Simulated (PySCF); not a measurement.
Telling isomers of C6H10F2O apart by NMR

PySCF calculation with GIAO PBE0/pcSseg-1 shieldings and structure optimised with GFN2-xTB; one conformer, no relativistic terms, isolated molecule, one averaged value for each set of equivalent atoms.

Referencing at the same level of theory: ¹H (σref 31.72), ¹³C (σref 186.93) against TMS. Splittings of carbon signals by F and P are missing where no couplings were computed. Where no couplings were computed, multiplicities follow the n + 1 count of equivalent neighbours, and m marks all less simple cases (inequivalent or close neighbours, rings, F or P nearby). Shifts are as computed. Against solution values, carbons near 30 ppm lie about +3 ppm off and those near 130 ppm about +5 ppm. Of 1211 compounds with measured shifts, 218 miss one by over three times the rms of a fit or turn the order of signals round; such compounds aren't used in these exercises.

(1) Tabulate the signals of `C[C@H](F)C(C)(C)C(=O)F`, `FC(F)[C@@H]1CCCCO1`, `CC(C)[C@](C)(F)C(=O)F` and their relative energies.

(2) What is the quickest way to tell C[C@H](F)C(C)(C)C(=O)F from CC(C)[C@](C)(F)C(=O)F?

(3) What is the quickest way to tell C[C@H](F)C(C)(C)C(=O)F from FC(F)[C@@H]1CCCCO1?

(4) What is the quickest way to tell FC(F)[C@@H]1CCCCO1 from CC(C)[C@](C)(F)C(=O)F?

Answers

(1) 
```json
{"SMILES": "C[C@H](F)C(C)(C)C(=O)F", "carbon types": "2×C 1×CH 3×CH3", "δC": "176.3, 94.6, 47.4, 26.3, 18.1, 17.5", "δH": "4.97 (m, 1H), 1.53 (s, 3H), 1.49 (m, 3H), 1.33 (s, 3H)", "E rel. (kcal/mol)": "0.0"}
{"SMILES": "FC(F)[C@@H]1CCCCO1", "carbon types": "2×CH 4×CH2", "δC": "122.7, 82.5, 72.8, 29.9, 26.5, 26.0", "δH": "6.16 (m, 1H), 4.24 (m, 1H), 3.52 (m, 1H), 3.42 (m, 1H), 1.99 (m, 1H), 1.76 (m, 1H), 1.60 (m, 1H), 1.60 (m, 1H), 1.40 (m, 1H), 1.31 (m, 1H)", "E rel. (kcal/mol)": "13.1"}
{"SMILES": "CC(C)[C@](C)(F)C(=O)F", "carbon types": "2×C 1×CH 3×CH3", "δC": "173.7, 100.3, 42.8, 26.2, 19.5, 17.8", "δH": "2.05 (m, 1H), 1.74 (m, 3H), 1.15 (d, 3H), 1.07 (d, 3H)", "E rel. (kcal/mol)": "2.8"}
```

Energies are electronic energies at PBE0/pcSseg-1 on these geometries, without zero-point or thermal terms, each for the one conformer computed, which needn't be the lowest.

(2) Both give the same number of carbon signals, with the same numbers of each carbon type, so the positions decide. The first has a quaternary sp3 carbon α to a carbonyl (C) at 47.4 ppm, the second a fully substituted sp3 carbon bonded to F, α to a carbonyl (C) at 100.3 ppm. Their most deshielded carbons lie at 176.3 and 173.7 ppm. In the proton spectra the most deshielded non-exchanging signals are 4.97 (m, 1H) and 2.05 (m, 1H).

(3) Both give the same number of carbon signals, but DEPT or the intensities differ. The first has a carbonyl carbon (C) at 176.3 ppm, the second an sp3 CH2 bonded to O at 72.8 ppm. Their most deshielded carbons lie at 176.3 and 122.7 ppm. In the proton spectra the most deshielded non-exchanging signals are 4.97 (m, 1H) and 6.16 (m, 1H).

(4) Both give the same number of carbon signals, but DEPT or the intensities differ. The first has an sp3 CH bonded to 2 F at 122.7 ppm, the second a carbonyl carbon (C) at 173.7 ppm. In the proton spectra the most deshielded non-exchanging signals are 6.16 (m, 1H) and 2.05 (m, 1H).

Time and hardware: 3 timed runs behind this (PBE0/pcSseg-1 NMR shielding; inputs of 19 atoms) needed 27 to 96 s of wall time each, on one thread (processor not recorded).
